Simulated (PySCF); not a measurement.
# GaMe2(malonaldehydate): computed shieldings and shifts

GaMe2(malonaldehydate), C5H9GaO2, point group C1.

Cartesian coordinates in Å; atom numbers follow the order of the lines, from 1:
```xyz
17

Ga    0.716   -0.010    0.502
C     0.323   -0.059    2.422
H    -0.756    0.054    2.601
H     0.846    0.748    2.958
H     0.645   -1.017    2.859
C     2.410    0.001   -0.485
H     2.228   -0.097   -1.566
H     3.061   -0.828   -0.168
H     2.955    0.942   -0.314
O    -0.399    1.429   -0.279
C    -1.428    1.260   -0.988
C    -1.988    0.042   -1.386
C    -1.445   -1.199   -1.032
O    -0.418   -1.407   -0.330
H    -1.931    2.186   -1.327
H    -2.886    0.059   -2.003
H    -1.961   -2.104   -1.404
```

GIAO calculations in PySCF on the PBE0-D3(BJ)/def2-SVP structure: isolated species, non-relativistic, equivalent atoms averaged; basis pcSseg-1 (pcSseg-2 on Ga).

Task: Give the isotropic shieldings (ppm) with B3LYP, PBE, PBE0.

Result: 
```
             atoms                          environment  B3LYP    PBE   PBE0
               Ga1                Ga bonded to 2 C, 2 O   1384   1339   1410
           O10/O14               oxygen bonded to C, Ga  -11.1  -17.7   -3.9
           C11/C13             carbon bonded to C, O, H   -9.6   -2.3   -4.3
               C12              carbon bonded to 2 C, H   72.6   72.2   78.5
             C2/C6             carbon bonded to Ga, 3 H  187.5  187.7  193.0
           H15/H17  hydrogen on a carbon bonded to C, O  23.37  23.18  23.21
               H16   hydrogen on a carbon bonded to 2 C  26.32  26.06  26.07
 H3/H4/H5/H7/H8/H9    hydrogen on a carbon bonded to Ga  31.56  31.33  31.46
HOMO–LUMO gap (eV)                                    –   4.67   3.08   5.10
```

Task: And the chemical shifts, against references computed in the same way?

Result: 
```csv
atoms,"nucleus, reference",B3LYP,PBE,PBE0
Ga1,"71Ga, [Ga(H2O)6]3+",415,408,407
O10/O14,"17O, H2O",345.1,352.3,338.5
C11/C13,"13C, TMS",188.8,182.3,188.7
C12,"13C, TMS",106.7,107.9,105.9
C2/C6,"13C, TMS",-8.3,-7.6,-8.6
H15/H17,"1H, TMS",8.02,8.02,8.05
H16,"1H, TMS",5.06,5.13,5.20
H3/H4/H5/H7/H8/H9,"1H, TMS",-0.17,-0.14,-0.19
```

Task: Which part of the shielding of Ga1 depends on the functional?

Result: Diamagnetic: B3LYP 2645, PBE 2646, PBE0 2646 ppm; paramagnetic: B3LYP -1261, PBE -1307, PBE0 -1235 ppm. The diamagnetic part, set mainly by inner electrons, hardly moves; the paramagnetic part goes with low-lying magnetically allowed excitations and carries the spread.

Task: What couplings does PBE/pcJ-1 (pcSseg-1 on Ga) (without the spin–dipole term) give?

Result: 1J(C11,H15) = 165.6, 1J(C12,H16) = 158.9, 1J(C2,H3) = 121.1, 1J(C11,C12) = 58.7, 1J(O10,C11) = 34.0, 2J(C12,H15) = 15.1, 2J(O10,H15) = -13.9, 2J(H3,H4) = -11.9, 2J(C2,C6) = 10.8, 2J(C11,H16) = 6.0, 2J(O10,C12) = 5.0, 2J(C2,O10) = -3.2, 3J(C11,H17) = 7.3, 3J(H15,H16) = 4.2 Hz (averaged over equivalent pairs; isotopes 13C, 1H, 17O).

Relativistic effects, spin–orbit coupling among them, are left out; they matter for Ga and for the light atoms bonded to it. Unscaled 17O shifts of doubly bonded oxygen tend to come out too high, by tens of ppm or more. Experimental scales use liquid or dissolved standards, which lie at an offset from isolated H2O (liquid H2O: subtract about 36 ppm).

Wall-clock times with 17 atoms in the input: B3LYP/pcSseg-1 Ga:pcSseg-2 NMR shielding, 1.8 min; PBE/pcSseg-1 Ga:pcSseg-2 NMR shielding, 2.5 min; PBE0/pcSseg-1 Ga:pcSseg-2 NMR shielding, 2.6 min; PBE/pcJ-1 Ga:pcSseg-1 indirect spin-spin coupling, 2.7 min. They ran on one thread of Intel Xeon at 2.5 GHz. The times give a sense of scale, and aren't a controlled comparison. The hosts were shared, so the times are rough.
